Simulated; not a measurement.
Reactions of `C[SiH](F)[SeH]`.

Gas-phase electronic energies from the program, PBE0-D4/def2-TZVP geometries. CCSD(T)/CBS is the MP2 limit (def2-TZVPP, def2-QZVPP) plus CCSD(T) − MP2 in def2-TZVPP, frozen cores. This one scheme is used for every species, atoms too. DFT in def2-TZVPP. No spin–orbit coupling; open shells (•) take unrestricted orbitals. Spin–orbit coupling would lower the free atoms: a little for C, F, Si; clearly for Se. For Se outer-core shells are correlated without core-valence functions, so the limit isn't a true one: a few kJ/mol of doubt a bond, and 10 to 20 or more in all where bonds break to atoms. Scalar relativity is left out up to krypton. One conformer a species, not always the lowest. Close contacts that the SMILES don't draw, and that count in the energies: Se···B 2.25 Å in `B[SiH](F)[SeH]`; Se···Al 2.75 Å in `[AlH2][BH]C[SeH]`.

```json
{"reaction": "`C[SiH](F)[SeH]` + BH₃ → `B[SiH](F)[SeH]` + CH₄", "r2SCAN-D4 (eV)": "-0.14", "CCSD/CBS(def2) (eV)": "0.18", "PBE0-D4 (eV)": "-0.16"}
{"reaction": "`C[SiH](F)[SeH]` + `CCC(C)=O` → `CC(=O)C(C)C` + `F[SiH2][SeH]`", "r2SCAN-D4 (eV)": "0.63", "CCSD/CBS(def2) (eV)": "0.57", "PBE0-D4 (eV)": "0.61"}
{"reaction": "`C[SiH](F)[SeH]` → C• + F• + 5 H• + Se• + Si•", "r2SCAN-D4 (eV)": "32.81", "CCSD/CBS(def2) (eV)": "32.47", "PBE0-D4 (eV)": "32.53"}
{"reaction": "`C[SiH](F)[SeH]` + H–F → `F[SiH](F)[SeH]` + CH₄", "r2SCAN-D4 (eV)": "-1.52", "CCSD/CBS(def2) (eV)": "-1.47", "PBE0-D4 (eV)": "-1.39"}
{"reaction": "`C[SiH](F)[SeH]` + `C[BH][AlH2]` → `[AlH2][BH]C[SeH]` + `C[SiH2]F`", "r2SCAN-D4 (eV)": "0.97", "CCSD/CBS(def2) (eV)": "0.98", "PBE0-D4 (eV)": "0.95"}
{"reaction": "`C[SiH](F)[SeH]` → F• + `C[SiH][SeH]`•", "r2SCAN-D4 (eV)": "6.55", "CCSD/CBS(def2) (eV)": "6.73", "PBE0-D4 (eV)": "6.46"}
{"reaction": "`C[SiH](F)[SeH]` + `CBO` → `CB(O)[SeH]` + `C[SiH2]F`", "r2SCAN-D4 (eV)": "0.06", "CCSD/CBS(def2) (eV)": "0.07", "PBE0-D4 (eV)": "0.08"}
{"reaction": "`C[SiH](F)[SeH]` + CH₃OH → `CO[SiH](C)[SeH]` + H–F", "r2SCAN-D4 (eV)": "0.41", "CCSD/CBS(def2) (eV)": "0.37", "PBE0-D4 (eV)": "0.37"}
{"reaction": "`C[SiH](F)[SeH]` + `C=CCN` → `C=CC(N)[SeH]` + `C[SiH2]F`", "r2SCAN-D4 (eV)": "1.04", "CCSD/CBS(def2) (eV)": "1.04", "PBE0-D4 (eV)": "1.05"}
{"reaction": "`C[SiH](F)[SeH]` + SiH₄ → `C[SiH]([SiH3])[SeH]` + H–F", "r2SCAN-D4 (eV)": "1.48", "CCSD/CBS(def2) (eV)": "1.48", "PBE0-D4 (eV)": "1.29"}
```

**Question.** Give the CCSD(T)/CBS values in the same order. (Estimate.)

**Answer.** The calculation gave: 0.08, 0.56, 32.88, -1.45, 0.94, 6.82, 0.07, 0.35, 1.02, 1.44 eV.

Largest T1 diagnostic: 0.013, for `CCC(C)=O`.

Wall-clock times of runs on species here (2 to 16 atoms): PBE0-D4/def2-TZVPP single point (21 runs), 0.15 to 4.9 s each on 2 to 4 threads, plus one NVIDIA H100 GPU for 2 of the runs; CCSD(T)/def2-QZVPP single point (5 runs), 0.75 to 87 s each on 2 threads; PBE0-D4/def2-TZVP relaxation (21 runs), 0.76 to 47 s each on 2 to 4 threads, plus one NVIDIA H100 GPU for 2 of the runs; CCSD(T)/def2-TZVPP single point (21 runs), 0.25 s to 5.2 min each on 2 to 4 threads, plus one NVIDIA H100 GPU for 3 of the runs. They ran on various AMD EPYC, Arm Neoverse and Intel Xeon processors (where recorded). Some hosts and some GPUs were shared, and the program was a development build.
